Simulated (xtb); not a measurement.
xtb input (GFN2-xTB):

```bash
xtb mol.xyz --gfn 2 --sp --chrg -1 --uhf 1
```
mol.xyz:
```
6

B      0.00005098     0.01358406     0.82045483
B     -0.00005098    -0.01358406    -0.82045483
H      1.01557123     0.03272412     1.49609666
H     -1.01538528     0.01682331     1.49648612
H      1.01538528    -0.01682331    -1.49648612
H     -1.01557123    -0.03272412    -1.49609666
```

Output:

```
           -------------------------------------------------
          |                Calculation Setup                |
           -------------------------------------------------

           -------------------------------------------------
          |                 G F N 2 - x T B                 |
           -------------------------------------------------

        Reference                      10.1021/acs.jctc.8b01176
      * Hamiltonian:
        H0-scaling (s, p, d)           1.850000    2.230000    2.230000
        zeta-weighting                 0.500000
      * Dispersion:
        s8                             2.700000
        a1                             0.520000
        a2                             5.000000
        s9                             5.000000
      * Repulsion:
        kExp                           1.500000    1.000000
        rExp                           1.000000
      * Coulomb:
        alpha                          2.000000
        third order                    shell-resolved
        anisotropic                    true
        a3                             3.000000
        a5                             4.000000
        cn-shift                       1.200000
        cn-exp                         4.000000
        max-rad                        5.000000

          ...................................................
          :                      SETUP                      :
          :.................................................:
          :  # basis functions                  12          :
          :  # atomic orbitals                  12          :
          :  # shells                            8          :
          :  # electrons                        11          :
          :  max. iterations                   250          :
          :  Hamiltonian                  GFN2-xTB          :
          :  restarted?                      false          :
          :  GBSA solvation                  false          :
          :  PC potential                    false          :
          :  electronic temp.          300.0000000     K    :
          :  accuracy                    1.0000000          :
          :  -> integral cutoff          0.2500000E+02      :
          :  -> integral neglect         0.1000000E-07      :
          :  -> SCF convergence          0.1000000E-05 Eh   :
          :  -> wf. convergence          0.1000000E-03 e    :
          :  Broyden damping             0.4000000          :
          :  net charge                         -1          :
          :  unpaired electrons                  1          :
          ...................................................

 iter      E             dE          RMSdq      gap      omega  full diag
   1     -4.4347758 -0.443478E+01  0.137E+01    3.55       0.0  T
   2     -4.6237930 -0.189017E+00  0.923E+00    3.54       1.0  T
   3     -4.6436886 -0.198956E-01  0.467E+00    3.54       1.0  T
   4     -4.6453433 -0.165474E-02  0.496E-01    3.53       1.0  T
   5     -4.6453648 -0.214239E-04  0.203E-01    3.53       1.0  T
   6     -4.6453662 -0.145800E-05  0.762E-02    3.53       1.0  T
   7     -4.6453816 -0.153673E-04  0.182E-02    3.53       2.2  T
   8     -4.6453821 -0.521824E-06  0.990E-03    3.53       4.1  T
   9     -4.6453823 -0.222495E-06  0.248E-04    3.53     164.4  T
  10     -4.6453823 -0.136587E-09  0.259E-05    3.53    1577.4  T

   *** convergence criteria satisfied after 10 iterations ***

         #    Occupation            Energy/Eh            Energy/eV
      -------------------------------------------------------------
         1        2.0000           -0.2321551              -6.3173
         2        2.0000           -0.2152788              -5.8580
         3        2.0000           -0.1754890              -4.7753
         4        2.0000           -0.1535646              -4.1787
         5        2.0000           -0.0979999              -2.6667
         6        1.0000           -0.0124220              -0.3380 (HOMO)
         7                          0.1173326               3.1928 (LUMO)
         8                          0.4023926              10.9497
         9                          0.5516878              15.0122
        10                          0.5616349              15.2829
        11                          0.6434537              17.5093
        12                          0.6958136              18.9341
      -------------------------------------------------------------
                  HL-Gap            0.1297547 Eh            3.5308 eV
             Fermi-level           -0.0013778 Eh           -0.0375 eV

 SCC (total)                   0 d,  0 h,  0 min,  0.002 sec
 SCC setup                      ...        0 min,  0.000 sec (  2.890%)
 Dispersion                     ...        0 min,  0.000 sec (  1.057%)
 classical contributions        ...        0 min,  0.000 sec (  0.565%)
 integral evaluation            ...        0 min,  0.000 sec (  9.717%)
 iterations                     ...        0 min,  0.002 sec ( 61.239%)
 molecular gradient             ...        0 min,  0.000 sec ( 19.933%)
 printout                       ...        0 min,  0.000 sec (  4.137%)

         :::::::::::::::::::::::::::::::::::::::::::::::::::::
         ::                     SUMMARY                     ::
         :::::::::::::::::::::::::::::::::::::::::::::::::::::
         :: total energy              -4.605237490326 Eh    ::
         :: gradient norm              0.038202072824 Eh/a0 ::
         :: HOMO-LUMO gap              3.530804600369 eV    ::
         ::.................................................::
         :: SCC energy                -4.645382223672 Eh    ::
         :: -> isotropic ES            0.175690038729 Eh    ::
         :: -> anisotropic ES          0.019243828741 Eh    ::
         :: -> anisotropic XC          0.000451411538 Eh    ::
         :: -> dispersion             -0.003746681299 Eh    ::
         :: repulsion energy           0.040144733345 Eh    ::
         :: add. restraining           0.000000000000 Eh    ::
         :: total charge              -1.000000000000 e     ::
         :::::::::::::::::::::::::::::::::::::::::::::::::::::

           -------------------------------------------------
          |                Property Printout                |
           -------------------------------------------------

    * Orbital Energies and Occupations

         #    Occupation            Energy/Eh            Energy/eV
      -------------------------------------------------------------
         1        2.0000           -0.2321551              -6.3173
         2        2.0000           -0.2152788              -5.8580
         3        2.0000           -0.1754890              -4.7753
         4        2.0000           -0.1535646              -4.1787
         5        2.0000           -0.0979999              -2.6667
         6        1.0000           -0.0124220              -0.3380 (HOMO)
         7                          0.1173326               3.1928 (LUMO)
         8                          0.4023926              10.9497
         9                          0.5516878              15.0122
        10                          0.5616349              15.2829
        11                          0.6434537              17.5093
        12                          0.6958136              18.9341
      -------------------------------------------------------------
                  HL-Gap            0.1297547 Eh            3.5308 eV
             Fermi-level           -0.0013778 Eh           -0.0375 eV

     #   Z          covCN         q      C6AA      α(0)
     1   5 B        2.795     0.082    20.087     7.491
     2   5 B        2.795     0.082    20.087     7.491
     3   1 H        0.915    -0.291    21.059     7.178
Note: The following floating-point exceptions are signalling: IEEE_DENORMAL
normal termination of xtb
     4   1 H        0.915    -0.291    21.059     7.178
     5   1 H        0.915    -0.291    21.059     7.178
     6   1 H        0.915    -0.291    21.059     7.178

 Mol. C6AA /au·bohr⁶  :        745.856575
 Mol. C8AA /au·bohr⁸  :      14485.662614
 Mol. α(0) /au        :         43.692278

Wiberg/Mayer (AO) data.
largest (>0.10) Wiberg bond orders for each atom

 ---------------------------------------------------------------------------
     #   Z sym  total        # sym  WBO       # sym  WBO       # sym  WBO
 ---------------------------------------------------------------------------
     1   5 B    3.318 --     2 B    1.499     4 H    0.907     3 H    0.907
     2   5 B    3.318 --     1 B    1.499     5 H    0.907     6 H    0.907
     3   1 H    0.915 --     1 B    0.907
     4   1 H    0.915 --     1 B    0.907
     5   1 H    0.915 --     2 B    0.907
     6   1 H    0.915 --     2 B    0.907
 ---------------------------------------------------------------------------

Topologies differ in total number of bonds
Writing topology from bond orders to xtbtopo.mol

molecular dipole:
                 x           y           z       tot (Debye)
 q only:        0.000       0.000       0.000
   full:        0.000       0.000       0.000       0.000
molecular quadrupole (traceless):
                xx          xy          yy          xz          yz          zz
 q only:        0.171      -0.050       6.596       0.000      -0.221      -6.767
  q+dip:        0.176      -0.031       4.123       0.000      -0.139      -4.299
   full:       -0.495      -0.053       6.256       0.001      -0.199      -5.761

           -------------------------------------------------
          | TOTAL ENERGY               -4.605237490326 Eh   |
          | GRADIENT NORM               0.038202072824 Eh/α |
          | HOMO-LUMO GAP               3.530804600369 eV   |
           -------------------------------------------------

------------------------------------------------------------------------
------------------------------------------------------------------------
 total:
 SCF:
```
